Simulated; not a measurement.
Reactions of `C[O][Sn][O]C`.

Computed with an electronic-structure code on PBE0-D4/def2-TZVP structures; ΔE is electronic, products minus reactants. CBS: MP2 limit from def2 TZ/QZ plus the TZ coupled-cluster correction, frozen cores. This one scheme is used for every species. Functionals use def2-TZVPP. B3LYP here is the variant with VWN-RPA as its local correlation; programs differ in this. Triplets are unrestricted, without spin–orbit coupling. Elements past krypton have def2 core potentials. For Br, Sn outer-core shells are correlated without core-valence functions, which leaves a few kJ/mol of doubt a bond. Scalar relativity is left out up to krypton. Each species was taken in one conformer, which may not be the lowest.

| reaction | PBE-D4 (kcal/mol) | PBE0-D4 (kcal/mol) | B3LYP-D4 (kcal/mol) |
| --- | --- | --- | --- |
| `C[O][Sn][O]C` + HBr → `C[O][Sn][Br]` + CH₃OH | -22.6 | -24.3 | -22.4 |
| `C[O][Sn][O]C` + H–F → `C[O][Sn][F]` + CH₃OH | -12.8 | -12.7 | -12.8 |
| `C[O][Sn][O]C` + CH₃SH → `C[O][Sn][S]C` + CH₃OH | -6.3 | -7.0 | -5.0 |
| `C[O][Sn][O]C` + HCl → `C[O][Sn][Cl]` + CH₃OH | -19.4 | -20.8 | -19.3 |
| `C[O][Sn][O]C` + `C=CS` → `C=CSC` + `C[O][Sn][OH]` | -14.4 | -14.6 | -12.8 |
| `C[O][Sn][O]C` + NH₃ → `C[O][Sn][NH2]` + CH₃OH | 6.5 | 5.6 | 7.2 |
| `C[O][Sn][O]C` + `[OH][Al]1[CH2][NH]1` → `C[O][Al]1[CH2][NH]1` + `C[O][Sn][OH]` | -0.4 | -0.7 | -0.4 |
| `C[O][Sn][O]C` → `[CH2]` (triplet) + `C[O][Sn][OH]` | 91.2 | 88.6 | 89.1 |
| `C[O][Sn][O]C` + H₂O → `C[O][Sn][OH]` + CH₃OH | -1.4 | -1.6 | -0.9 |
| `C[O][Sn][O]C` + `CO[SiH](N)F` → `CN[SiH](F)OC` + `C[O][Sn][OH]` | -5.6 | -5.9 | -4.7 |

Give the CCSD(T)/CBS values in the same order. (Best estimate.)

The program gave: -22.5, -11.6, -5.1, -19.0, -14.8, 6.2, -0.4, 88.7, -0.8, -5.8 kcal/mol.

Largest T1 diagnostic: 0.017, for `C[O][Sn][F]`.

Wall-clock times of runs on species here (2 to 14 atoms): PBE0-D4/def2-TZVPP single point (21 runs), 0.15 to 7 s each on 2 to 4 threads, plus one NVIDIA H100 GPU for one of the runs; PBE0-D4/def2-TZVP vibrational analysis (18 runs), 0.8 s to 3 min each on 2 to 4 threads. They ran on various AMD EPYC, Arm Neoverse and Intel Xeon processors (where recorded). Some hosts and some GPUs were shared, and the program was a development build.
